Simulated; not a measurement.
Values are calculated unless marked as measured or tabulated.
Eu13+, configuration [Kr] 4d10 4f2 5s2 (the NIST ground configuration). Level of theory: scalar-relativistic Kohn-Sham, SOGGA, spin-unpolarised, spherical densities, finite nucleus; Fermi nuclear charge, rms radius 5.1115 fm (a radial shooting solver on a logarithmic mesh with Libxc functionals).

Unscreened Slater integrals over Kohn-Sham orbitals (eV). Empty in this configuration: 5p.

F0(4f,4f): 36.628
F2(4f,4f): 18.553
F4(4f,4f): 11.898
F6(4f,4f): 8.6379
F0(4f,5s): 25.295
G3(4f,5s): 3.7690
F0(4f,4d): 37.772
F2(4f,4d): 18.915
F4(4f,4d): 12.291
G1(4f,4d): 21.924
G3(4f,4d): 14.165
G5(4f,4d): 10.133
F0(4f,4p): 38.836
F2(4f,4p): 19.671
G2(4f,4p): 17.216
G4(4f,4p): 12.053
F0(4f,5p): 23.918
F2(4f,5p): 8.5467
G2(4f,5p): 3.2817
G4(4f,5p): 2.8760
F0(5s,5s): 21.455
F0(5s,4d): 25.738
G2(5s,4d): 3.0227
F0(5s,4p): 26.017
G1(5s,4p): 2.3542
F0(5s,5p): 20.655
G1(5s,5p): 14.112
F0(4d,4d): 39.371
F2(4d,4d): 20.149
F4(4d,4d): 13.563
F0(4d,4p): 40.490
F2(4d,4p): 20.883
G1(4d,4p): 26.471
G3(4d,4p): 16.669
F0(4d,5p): 24.303
F2(4d,5p): 8.1269
G1(4d,5p): 2.3672
G3(4d,5p): 2.3944
F0(4p,4p): 41.765
F2(4p,4p): 21.938
F0(4p,5p): 24.552
F2(4p,5p): 7.7639
G0(4p,5p): 1.6508
G2(4p,5p): 2.1729
F0(5p,5p): 19.968
F2(5p,5p): 10.840

Derived for the open shells (J is the average intra-shell exchange parameter used in DFT+U). 4f: F4/F2 = 0.641, F6/F2 = 0.466, J = (286 F2 + 195 F4 + 250 F6)/6435 = 1.521 eV.

The run behind this took 0.17 s (wall time) on one thread of Arm Neoverse N1. The host was shared with other jobs.
